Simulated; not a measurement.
**Which is lower?**

The two ends of one reaction step of C6H9F3O2, singlet (PBE0-D4/def2-TZVP).

A:

| atom | x (Å) | y (Å) | z (Å) |
| --- | --- | --- | --- |
| O1 | 2.1009 | -0.2317 | 0.6811 |
| C2 | 1.2274 | 0.5380 | 0.9508 |
| C3 | 1.4288 | 1.6822 | 1.9748 |
| F4 | 0.5692 | 1.5623 | 2.9887 |
| F5 | 2.6572 | 1.6567 | 2.4629 |
| F6 | 1.2282 | 2.8694 | 1.3989 |
| O7 | -0.0006 | 0.5985 | 0.4908 |
| C8 | -0.4947 | -0.3652 | -0.5054 |
| C9 | 0.3215 | -0.2404 | -1.7783 |
| C10 | -1.9234 | 0.0884 | -0.7274 |
| C11 | -0.4509 | -1.7644 | 0.0797 |
| H12 | 0.5722 | -2.1003 | 0.2400 |
| H13 | -0.1332 | -0.8610 | -2.5532 |
| H14 | 0.3235 | 0.7931 | -2.1305 |
| H15 | 1.3486 | -0.5695 | -1.6303 |
| H16 | -1.9485 | 1.1134 | -1.1010 |
| H17 | -2.4057 | -0.5608 | -1.4600 |
| H18 | -2.4907 | 0.0439 | 0.2038 |
| H19 | -0.9377 | -2.4539 | -0.6130 |
| H20 | -0.9921 | -1.7987 | 1.0275 |

B:

```xyz
20
angstrom
O 0.9353 -0.1160 1.5177
C 1.0121 1.1647 1.2314
C 1.8390 1.9007 2.3107
F 1.2740 1.7563 3.5098
F 3.0751 1.4036 2.3689
F 1.9177 3.1913 2.0359
O 0.5355 1.7316 0.2926
C -0.8699 -1.0355 -1.0494
C 0.0137 -0.6235 -2.1809
C -2.0924 -0.2022 -0.8448
C -0.5802 -2.0771 -0.2642
H 0.4070 -0.5859 0.8271
H -0.5414 -0.6520 -3.1238
H 0.3468 0.4091 -2.0399
H 0.8877 -1.2688 -2.2743
H -1.8108 0.8407 -0.6711
H -2.7152 -0.2171 -1.7447
H -2.6914 -0.5528 -0.0037
H 0.2997 -2.6880 -0.4380
H -1.2423 -2.3790 0.5407
```

Computed with an electronic-structure code (basis: def2-TZVPP); correlated methods freeze the cores. B3LYP uses VWN-RPA correlation.

Problem. Which structure is lower at CCSD(T), and by how much? (Judge from chemistry; the value comes from the calculation.)

Solution. The calculation gives: A, by 0.532 eV (electronic energy, against the other). By their contacts, A is C₆H₉F₃O₂ (CC(C)(C)OC(=O)C(F)(F)F) and B is a complex of C₂HF₃O₂ (O=C(O)C(F)(F)F) + C₄H₈ (C=C(C)C).

All methods give the same order:

```tsv
method	E(B) − E(A) (eV)
SPW92	0.680
PBE-D4	0.412
BLYP-D4	0.292
r2SCAN-D4	0.524
B97M-V	0.518
PBE0-D4	0.527
B3LYP-D4	0.389
r2SCAN0-D4	0.584
BHLYP-D4	0.510
CAM-B3LYP-D4	0.513
wB97X-V	0.635
wB97M-V	0.536
B2PLYP	0.414
PBE-QIDH	0.613
RPA on PBE	0.574
HF	0.414
MP2	0.553
CCSD	0.536
CCSD(T)	0.532
```

No T1 diagnostic of these runs exceeds 0.013.

For scale, one of the runs: CCSD(T)/def2-TZVPP, 467 basis functions (an equivalent command: `dft run in.yaml --threads 4 --backend cuda`). The run took 2.2 min on 4 CPU threads and a share of one NVIDIA H100 (shared host), with 2.3 GiB of host memory at its peak.
